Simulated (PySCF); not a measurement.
Quadrupole couplings in SMILES [SiH3][S][TlH2], H5SSiTl

Geometry (Å), atoms numbered from 1 in this order:
```xyz
8

Si   -1.4913   -0.1084    0.0364
S     0.1129   -1.3715   -0.5861
Tl    2.0922    0.0888   -0.0818
H    -1.3359    1.2916   -0.4708
H    -2.7621   -0.6732   -0.5079
H    -1.6094   -0.0373    1.5265
H     3.4867   -0.8162   -0.4810
H     1.5620    1.6062    0.5124
```

Method: field gradients with picture change at PBE0/pcJ-1 (dyall-v2z on Tl, pcJ-1 with s functions decontracted on S, pcJ-1 with s functions decontracted on Si), two-component X2C with spin–orbit coupling (screened-nuclear two-electron part), isolated molecule, Gaussian nuclear model, PBE0-D3(BJ)/def2-SVP geometry; PySCF 2.14 with density-fitted X2C routines.

Quadrupole moments (barn): 33S -0.0678.

Problem. Give Vzz, the asymmetry η and eQq/h.

Solution. 
```csv
nucleus,atoms,Vzz (au),η,eQq/h (MHz)
33S,S2,-1.296,0.65,20.6
```

Problem. What do the heavy atoms' gradients become without picture change, and without relativity?

Solution. 
```tsv
atoms	with picture change	without	non-relativistic
Tl3	13.363	17.592	9.677
```

Vzz in au. Without picture change the untransformed operator acts on decoupled orbitals, whose amplitude near the nucleus is too large.

Time and hardware: of two timed runs behind this (inputs of 8 atoms), the shorter needed 63 s of wall time and the longer 3.9 min, on one thread of AMD EPYC 9R14. The hosts were shared with other jobs, which can slow a run.
